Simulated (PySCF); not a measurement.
These 2 structures share the formula C3H9GaO. Computed with PBE0-D3(BJ)/def2-SVP geometry optimisation, gas phase in PySCF 2.14.0. One conformer each; no zero-point energy, no entropy. No frequencies were run at this level. Point groups hold within 0.08 Å.

Question: Order them by energy at this level, lowest first, and give relative energies in kcal/mol.
A. `[CH3:1][CH:2]([CH3:3])[O:4][GaH2:5]` with C1–C2–O4–Ga5 -63°, C2–O4–Ga5–H 0° and 180°
B. `[H][Ga]([H])([H])<-[O]=C(C)C` (Ga(OCMe2)H3)

Answer: A (0.0), B (13.0).

| SMILES | E (Eh) | E rel (kcal/mol) | dipole (D) | point group | A, B, C (MHz) |
| --- | --- | --- | --- | --- | --- |
| CC(C)[O][GaH2] | -2118.95761 | 0.0 | 1.17 | Cs | 6144, 1729, 1584 |
| [H][Ga]([H])([H])<-[O]=C(C)C | -2118.93692 | 13.0 | 6.00 | – | 7951, 1390, 1222 |

Question: How do the relative energies change in single points at PBE0/def2-SVPD (no added dispersion term) on the same geometries?

Answer: 
| SMILES | PBE0-D3(BJ)/def2-SVP (kcal/mol) | PBE0/def2-SVPD (kcal/mol) | shift |
| --- | --- | --- | --- |
| CC(C)[O][GaH2] | 0.0 | 0.0 | 0.0 |
| [H][Ga]([H])([H])<-[O]=C(C)C | 13.0 | 14.4 | +1.4 |

Each column counts from its own lowest isomer. The order is unchanged; the largest shift is 1.4 kcal/mol.

Wall time of the runs with 14 atoms in the input: TDDFT PBE0/def2-SVPD (2 runs), 97 s to 2.1 min each; PBE0-D3(BJ)/def2-SVP geometry optimisation (2 runs), 49 s to 3.4 min each. They ran on one thread of Arm Neoverse V2 or Intel Xeon at 2.5 GHz. Each time covers all that its run computed. The hosts were shared, so the times are rough.
